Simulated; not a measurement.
Species: Sc, charge 0, quartet. This quartet is an excited state, 1.5 eV above the doublet at CCSD(T)/cc-pwCVQZ-DK.

Total energies in cc-pwCVQZ-DK, 11 correlated electrons, 5 frozen orbitals. Open shells are spin-unrestricted; no spin-orbit coupling. The -DK rows use spin-free X2C, correlate 3s3p of the metal (1s2s2p frozen) and give its partners the cc-pVXZ-DK valence sets. Open-shell metal atoms are single determinants, not pure terms. All rows start from the same quartet determinant, which isn't the lowest at HF: another lies lower there (-763.25316 Eh) but higher at CCSD(T) (-763.60395 Eh).

```json
[
 {"method": "HF", "program": "unnamed code", "energy (Eh)": "-763.24767", "minus CCSDT(Q) (mEh)": "375.36"},
 {"method": "MP2", "program": "unnamed code", "energy (Eh)": "-763.59393", "minus CCSDT(Q) (mEh)": "29.10"},
 {"method": "CCSD", "program": "unnamed code", "energy (Eh)": "-763.61077", "minus CCSDT(Q) (mEh)": "12.26"},
 {"method": "CCSD(T)", "program": "unnamed code", "energy (Eh)": "-763.62223", "minus CCSDT(Q) (mEh)": "0.80"},
 {"method": "CCSDT(Q)", "program": "unnamed code", "energy (Eh)": "-763.62303", "minus CCSDT(Q) (mEh)": "0.00"}
]
```
